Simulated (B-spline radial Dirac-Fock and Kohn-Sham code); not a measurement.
**Ionisation of each subshell: Rn⁴⁰⁺**

System: the Rn⁴⁰⁺ ion, [Kr] 4d10; nuclear rms radius 5.6915 fm (A = 222).

Level of theory: Dirac-Fock (average of configuration) total-energy differences with a finite nucleus, the Breit interaction including its frequency dependence, and self-energy and vacuum-polarisation corrections; a radial atomic solver. The model has no electron correlation. Energies are counted from the vacuum level.

All terms are in eV, carry their sign (relaxation lowers the binding energy) and add up to the binding energy; ⟨r⟩ is the mean radius of the orbital in the initial state.

```csv
subshell,−ε (Koopmans),relaxation,Breit,QED,binding energy,⟨r⟩ (bohr)
1s,100783.5,-71.52,-381.01,-201.80,100129.2,0.015
2s,19909.4,-32.22,-46.55,-31.97,19798.6,0.063
2p1/2,19187.4,-37.51,-76.41,-1.55,19072.0,0.051
2p3/2,16434.7,-32.69,-43.38,-3.85,16354.8,0.060
3s,6233.0,-10.14,-9.53,-7.62,6205.7,0.161
3p1/2,5910.2,-11.23,-15.68,-0.59,5882.7,0.152
3p3/2,5271.0,-9.53,-8.53,-1.03,5251.9,0.169
3d3/2,4757.1,-11.96,-7.02,0.55,4738.6,0.146
3d5/2,4624.6,-11.32,-4.74,0.21,4608.8,0.151
4s,2646.4,-1.81,-2.79,-2.29,2639.5,0.335
4p1/2,2501.0,-1.93,-4.50,-0.16,2494.5,0.332
4p3/2,2308.9,-1.59,-2.37,-0.31,2304.6,0.358
4d3/2,2074.2,-1.79,-1.83,0.15,2070.8,0.349
4d5/2,2035.5,-1.64,-1.17,0.05,2032.7,0.356
```

For the deepest level, K (1s), the Breit terms make up -0.381 % of the binding energy, QED -0.202 % and orbital relaxation -0.071 %.

Spin-orbit splittings: 2p 2717.2 eV, 3p 630.8 eV, 3d 129.8 eV, 4p 189.9 eV, 4d 38.06 eV.

Going to the tabulated ground configuration of the next ion removes an electron from N5 (4d5/2), computed at 2032.7 eV. NIST lists 2033 ± 4 eV as the ionisation energy of this species (theoretical), +0.30 eV from the computed value, within the stated uncertainty.
